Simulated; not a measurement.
Neutral tennessine, configuration [Rn] 5f14 6d10 7s2 7p5 (a chosen configuration; the ground configuration is not known). All-electron calculation, scalar-relativistic Kohn-Sham, PBE, spin-polarised, spherical densities, finite nucleus; open shells are filled with parallel spins first (spin-orbit coupling, left out, can overturn this in heavy ions); Fermi nuclear charge, rms radius 6.13 fm (estimated from 0.836 A^(1/3) + 0.57 fm). Program: a radial shooting solver on a logarithmic mesh with Libxc functionals.

Radial electron density D(r) = 4 pi r^2 rho(r):

```
   r/bohr * D(r) (the largest magnitude, 249, reaches the edge; | marks zero)
 0.002095 |                                 *
 0.002458 |                                    *
 0.002885 |                                      *
 0.003386 |                                        *
 0.003973 |                                         *
 0.004662 |                                         *
 0.005428 |                                         *
  0.00637 |                                       *
 0.007475 |                                     *
 0.008772 |                                   *
  0.01029 |                                  *
  0.01208 |                                  *
  0.01418 |                                    *
   0.0165 |                                        *
  0.01937 |                                             *
  0.02273 |                                                   *
  0.02667 |                                                      *
   0.0313 |                                                      *
  0.03673 |                                                  *
  0.04276 |                                             *
  0.05018 |                                          *
  0.05888 |                                            *
   0.0691 |                                                  *
  0.08109 |                                                      *
  0.09516 |                                                    *
   0.1108 |                                              *
     0.13 |                                       *
   0.1526 |                                      *
    0.179 |                                         *
   0.2101 |                                          *
   0.2465 |                                   *
    0.287 |                         *
   0.3368 |                  *
   0.3953 |                  *
   0.4638 |                  *
   0.5443 |                *
   0.6388 |            *
   0.7496 |        *
   0.8727 |      *
    1.024 |     *
    1.202 |   *
     1.41 |  *
    1.655 | *
    1.942 |*
    2.261 |*
    2.653 |*
    3.114 *
    3.654 *
    4.288 *
    5.032 *
    5.858 *
    6.874 *
    8.067 *
    9.467 *
```

D(r) has 5 maxima, at r = 0.00448, 0.0287, 0.0851, 0.199, 0.453 bohr, and minima at 0.0112, 0.0514, 0.144, 0.371 bohr, inside which lie 1.76, 10.41, 30.25, 62.69 electrons.

Run time: the calculation behind this needed 0.51 s of wall time on one thread (processor not recorded).
